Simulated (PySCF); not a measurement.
Al(Cl)2(Me)(OH2) (CH5AlCl2O), SMILES O.[CH3][Al]([Cl])[Cl] (of its parts, which are bonded in the computed structure), neutral, multiplicity 1.

Geometry: ωB97X-D3(BJ)/def2-SVP. The structure was generated by enumeration; whether it is a known compound was not checked.

Two levels are set side by side: PBE/def2-TZVP (PySCF) and B3LYP/def2-TZVP (PySCF). Same geometry, gas phase. Differences are taken from unrounded values.

```tsv
quantity	B3LYP	PBE	PBE minus B3LYP
orbital gap (eV)	7.19	5.62	-1.57
highest occupied level (eV)	-8.00	-6.93	1.07
lowest empty level (eV)	-0.81	-1.31	-0.50
dipole moment (D)	3.92	3.84	-0.08
mean polarisability (bohr³)	66.1	68.6	2.5
```

PBE's occupied levels lie high since its potential decays too fast outside the molecule; exact exchange lowers them and widens the gap. PBE's more diffuse valence density responds more strongly to a field. Differences between two approximate levels are no errors against the true value.

Rough cost on one machine, each run with all the roots and properties that it gave: B3LYP against PBE within a factor of 2.
